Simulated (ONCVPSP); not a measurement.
# Building the ONCV potential for einsteinium (PBE, scalar-relativistic).

ONCVPSP 4.0.1 input, shortened (lines: element, Z, core and valence counts, functional; n l f; lmax; l rc ep ncon nbas qcut; lloc lpopt rc5 dvloc0; l nproj debl; icmod fcfact rcfact), PBE, scalar-relativistic:

```
  Es 99.00   13    5        4      upf
    1    0    2.00
    2    0    2.00
    2    1    6.00
    3    0    2.00
    3    1    6.00
    3    2   10.00
    4    0    2.00
    4    1    6.00
    4    2   10.00
    4    3   14.00
    5    0    2.00
    5    1    6.00
    5    2   10.00
    5    3   11.00
    6    0    2.00
    6    1    6.00
    7    0    1.00
    7    1    1.00
    3
    0    1.75    0.00    3    7    5.80
    1    2.25    0.00    4    7    6.50
    2    1.85    0.28    5    8    5.00
    3    1.50    0.00    4    9   11.70
    4    5    1.20    1.00
    0    2    0.90
    1    2    0.60
    2    2    3.30
    3    2    2.40
    3    5.50    1.75
```

In the d channel the program set the typed energies aside and used 0.050, 3.350 Ha.

All-electron outer shells of the reference configuration (PBE, scalar-relativistic, ld1.x):

```csv
shell,level (eV),outermost node (bohr),outermost maximum (bohr)
5d,-133.33,0.38,0.69
6s,-60.08,0.67,1.17
6p,-26.43,0.77,1.43
5f,-6.41,0.38,0.84
7s,-5.14,1.53,3.13
7p,-1.65,2.01,4.85
```

Task: Does the generator finish with these settings?

Result: Yes, a potential is produced and its reference levels are reproduced.

Task: Estimate the cutoffs (Ha) at which the residual kinetic energy of the hardest occupied pseudo-wave falls to 1 and 0.1 mHa per electron.

Result: 54 Ha and 60 Ha.

Task: What does a ghost test show?

Result: Ghosts flagged at negative energy: s at -85.4 eV; GHOST(+) flagged for p at 56.6 eV, d at 161.9 eV. A true bound ghost makes a file unfit for plane-wave use.

Task: Which valence shell sets the plane-wave cutoff?

Result: 5f: 54 Ha for 1 mHa per electron, against 14 Ha for 6s.

Task: Tests: 5f11 6s2 6p6 7s2 7p0; 5f11 6s2 6p6 7s1 7p0; 5f11 6s2 6p6 7s0 7p0; 5f10 6s2 6p6 6d1 7s2 7p0. Which has the largest error in its energy relative to the reference configuration, and how large is it?

Result: 5f10 6s2 6p6 6d1 7s2 7p0, with +37 meV (all-electron minus pseudo) on +2.36 eV.

Run time: the ONCVPSP run behind this took 9.8 s (wall time) on one thread (processor not recorded).
